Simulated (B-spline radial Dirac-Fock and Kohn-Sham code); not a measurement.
**How the binding energies of Rn³⁵⁺ add up**

System: the Rn³⁵⁺ ion in the configuration [Kr] 4d10 4f5; nuclear rms radius 5.6915 fm (A = 222).

Input file task.json (cfg lists n, l and occupation; rrms is the nuclear radius in fm):

```json
{"items": [{
  "Z": 86,
  "q": 35,
  "cfg": [[1, 0, 2], [2, 0, 2], [2, 1, 6], [3, 0, 2], [3, 1, 6], [3, 2, 10], [4, 0, 2], [4, 1, 6], [4, 2, 10], [4, 3, 5]],
  "A": 222,
  "rrms": 5.6915,
  "do": ["binding"]
}]}
```

Launch: `python xray_run.py task.json out`

These are calculated numbers from a B-spline atomic structure program; the model is Dirac-Fock (average of configuration) total-energy differences with a finite nucleus, the Breit interaction including its frequency dependence, and self-energy and vacuum-polarisation corrections. The model has no electron correlation. Energies are counted from the vacuum level.

All terms are in eV, carry their sign (relaxation lowers the binding energy) and add up to the binding energy; ⟨r⟩ is the mean radius of the orbital in the initial state.

```csv
subshell,−ε (Koopmans),relaxation,Gaunt,retardation,QED,binding energy,⟨r⟩ (bohr)
1s,100399.7,-75.93,-420.40,40.04,-201.83,99741.6,0.015
2s,19516.5,-36.90,-50.04,3.83,-32.01,19401.4,0.062
2p1/2,18796.6,-42.14,-84.63,8.58,-1.57,18676.8,0.051
2p3/2,16042.1,-37.35,-55.72,12.71,-3.87,15957.9,0.060
3s,5841.3,-13.70,-10.13,0.77,-7.59,5810.6,0.162
3p1/2,5518.1,-14.88,-16.98,1.47,-0.60,5487.2,0.153
3p3/2,4882.3,-12.87,-10.94,2.59,-1.04,?,0.169
3d3/2,4366.2,-15.61,-7.75,0.73,0.53,4344.1,0.147
3d5/2,4234.3,-14.88,-5.53,0.80,0.19,4214.9,0.152
4s,2319.5,-2.65,-2.86,0.26,-2.18,2312.1,0.343
4p1/2,2174.5,-2.78,-4.64,0.43,-0.16,2167.3,0.340
4p3/2,1993.6,-2.25,-2.93,0.75,-0.29,1988.9,0.368
4d3/2,1758.4,-2.48,-1.88,0.21,0.14,1754.4,0.361
4d5/2,1722.6,-2.29,-1.29,0.24,0.05,1719.3,0.369
4f,1438.7,-2.74,-0.22,0.04,0.10,1435.9,0.349
```

Task: Which binding energy belongs in the row of 3p3/2?

Result: 4860.1 eV, the sum of the terms in that row (to rounding).

For the deepest level, K (1s), the Breit terms make up -0.381 % of the binding energy, QED -0.202 % and orbital relaxation -0.076 %.

Going to the tabulated ground configuration of the next ion removes an electron from N6,7 (4f), computed at 1435.9 eV. NIST lists 1460 ± 70 eV as the ionisation energy of this species (theoretical), +24.07 eV from the computed value, within the stated uncertainty.
